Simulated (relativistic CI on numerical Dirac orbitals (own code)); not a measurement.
Forbidden transitions in Hs94+

Calculated at this level of theory: Dirac-Coulomb-Breit CI, separate exchange-only KLI orbitals for each configuration, model QED, unscaled Slater integrals (own radial code, finite nucleus).

Configurations in the expansion (outside the closed core [Ne]): 3s2 3p2, 3s2 3p 3d, 3s 3p3, 3s2 3d2, 3p4, 3s 3p2 3d, 3p2 3d2, 3s 3p 3d2, 3p3 3d, 3s2 3d 4s, 3s2 3p 4s, 3s2 3d 4p, 3s2 3p 4p, 3s 3p 3d 4s, 3p3 4s, 3s2 3p 4d. Levels of other configurations are missing.

```csv
λ vac (Å),Lower,Upper,Type,A (s⁻¹),log gf
3.3813,3s 3p2 3d 3D_2 [13],3p2 3d2 3P_0 [119],E2,1.51e+11,-3.59
3.3940,3s 3p2 3d 3D_1 [8],3p2 3d2 3P_1 [106],E2,6.72e+10,-3.46
3.4118,3s 3p2 3d 3D_2 [9],3p2 3d2 1G_4 [105],E2,6.77e+10,-2.97
3.4216,3s 3p2 3d 3D_2 [13],3p2 3d2 3P_2 [118],E2,1.16e+11,-2.99
3.4230,3s2 3p2 3P_0 [1],3s 3p2 3d 3D_2 [13],E2,9.14e+10,-3.10
3.4330,3s2 3p 3d 3F°_3 [11],3s 3p 3d2 3G°_4 [111],E2,1.39e+11,-2.66
3.9058,3s 3p2 3d 3D_2 [9],3p2 3d2 3P_0 [79],E2,7.47e+10,-3.77
3.9449,3s 3p2 3d 3D_1 [8],3p2 3d2 3F_2 [78],E2,2.23e+10,-3.59
3.9617,3s 3p2 3d 3D_2 [9],3p2 3d2 3F_2 [78],E2,4.85e+10,-3.24
3.9708,3s2 3p2 3P_0 [1],3s 3p2 3d 3D_2 [9],E2,2.53e+10,-3.52
3.9826,3s2 3p 3d 3F°_2 [6],3s 3p 3d2 3G°_3 [50],E2,3.49e+10,-3.24
4.0021,3s2 3p2 1D_2 [3],3s 3p2 3d 3G_4 [30],E2,2.05e+10,-3.35
4.9828,3s2 3p2 3P_1 [2],3s2 3p2 1S_0 [15],M1,1.20e+11,-3.35
5.0084,3s2 3p2 1D_2 [3],3s2 3p2 1S_0 [15],E2,2.35e+10,-4.05
5.0500,3s2 3p2 3P_1 [2],3s2 3p2 3P_2 [14],E2,6.73e+09,-3.89
5.0500,3s2 3p2 3P_1 [2],3s2 3p2 3P_2 [14],M1,5.81e+10,-2.95
5.0764,3s2 3p2 1D_2 [3],3s2 3p2 3P_2 [14],E2,1.56e+10,-3.52
5.0764,3s2 3p2 1D_2 [3],3s2 3p2 3P_2 [14],M1,5.80e+10,-2.95
5.0843,3s2 3p2 3P_0 [1],3s2 3p2 1D_2 [3],E2,8.86e+09,-3.77
5.0893,3s2 3p 3d 3P°_2 [10],3s2 3p 3d 1D°_2 [44],M1,4.51e+10,-3.06
5.1110,3s2 3p2 3P_0 [1],3s2 3p2 3P_1 [2],M1,7.62e+10,-3.05
5.1274,3s2 3p 3d 3P°_2 [10],3s2 3p 3d 3F°_4 [42],E2,6.67e+09,-3.63
5.1356,3s 3p2 3d 3D_2 [9],3s 3p2 3d 3G_4 [30],E2,9.27e+09,-3.48
5.1375,3s2 3p 3d 3F°_3 [11],3s2 3p 3d 3F°_4 [42],E2,3.58e+09,-3.89
5.1375,3s2 3p 3d 3F°_3 [11],3s2 3p 3d 3F°_4 [42],M1,5.79e+10,-2.69
5.1754,3s 3p2 3d 3D_3 [12],3s 3p2 3d 3G_5 [60],E2,8.34e+09,-3.43
5.1899,3s 3p2 3d 3D_1 [8],3s 3p2 3d 5D_1 [28],M1,5.88e+10,-3.15
5.1968,3s 3p2 3d 3D_1 [8],3s 3p2 3d 5D_0 [27],M1,6.28e+10,-3.59
5.2563,3s 3p2 3d 3D_3 [12],3s 3p2 3d 5D_4 [54],M1,6.07e+10,-2.65
```

Terms are leading LS components. Brackets give the number of a level in order of energy, since labels repeat. The list gives strong lines, with weight on those to low levels, among the lowest 200 of 434 levels, so that lines to higher ones, which can be the strongest, are missing. Levels whose partners in the same complex of configurations lie outside the list can be far off, and so can their lines. Rates are taken at the computed energies, electric ones in the length gauge.

At this charge energies of transitions that change n are usually good to better than 1 %, and those within a shell (Δn = 0) to a few per cent.

LS names give the leading component of a level, which can be under half, so a name can repeat, a term be missing and a line seem to break the LS rules.

The run behind this took 0.49 s (wall time) on one thread (processor not recorded).
